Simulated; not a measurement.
Two isomers of C2H6SSi: A = `CC1[SiH2]S1`, B = `C[Si]SC`.

Gas-phase electronic energies from the program, PBE0-D4/def2-TZVP geometries. CBS: MP2 limit from def2 TZ/QZ plus the TZ coupled-cluster correction, frozen cores. This one scheme is used for every species. Functionals use def2-TZVPP. B3LYP here is the variant with VWN-RPA as its local correlation; programs differ in this. One conformer a species, not always the lowest.

A:

Z-matrix (Å, degrees):
```
C
C 1 1.506
H 1 1.092 2 111.4
H 1 1.094 2 110.1 3 -120.0
H 1 1.093 2 111.3 3 120.3
Si 2 1.845 1 123.2 3 28.2
S 2 1.874 1 115.9 3 -51.7
H 2 1.088 1 114.1 3 179.1
H 6 1.480 2 118.3 1 -0.4
H 6 1.480 2 120.6 1 146.1
```

B:

```xyz
10

C    -1.638   -0.903   -1.296
Si   -0.897    0.586   -0.371
S     0.812   -0.407    0.360
C     1.673    0.877    1.305
H    -1.055   -1.825   -1.282
H    -1.816   -0.610   -2.337
H    -2.628   -1.107   -0.869
H     2.667    1.021    0.885
H     1.765    0.554    2.342
H     1.117    1.814    1.263
```

Problem. Which isomer does CCSD(T)/CBS put lower? Give the gap. (An estimate is asked.)

Solution. Computed: A, by 8.2 kJ/mol.

Problem. Give E(B) − E(A) in kJ/mol with r2SCAN-D4, PBE-D4, CCSD/def2-TZVPP, HF/def2-TZVPP, B3LYP, ωB97M-V, B2PLYP. (Estimate.)

Solution. The calculation gave: r2SCAN-D4 14.3, PBE-D4 1.3, CCSD/def2-TZVPP 6.1, HF/def2-TZVPP 4.5, B3LYP -4.9, ωB97M-V 1.1, B2PLYP 4.0. The order is the other way round with B3LYP.

Largest T1 diagnostic: 0.014.

From PBE to PBE0 (25 % exact exchange), in def2-TZVPP and without D4, E(B) − E(A) moves by +8.1 kJ/mol.

Wall times of runs on species here (10 atoms): PBE-D4/def2-TZVPP single point (2 runs), 2.8 to 3.8 s each on 2 threads; r2SCAN-D4/def2-TZVPP single point (2 runs), 5 to 7.5 s each on 2 threads; CCSD(T)/def2-TZVPP single point (2 runs), 7.5 s to 1.7 min each on 2 threads, plus one NVIDIA H100 GPU for one of the runs; PBE0-D4/def2-TZVP vibrational analysis, 3.2 min on 2 threads. They ran on AMD EPYC 7R13 or Arm Neoverse V1. The hosts and some GPUs were shared, so the times are rough. The program was a development build.
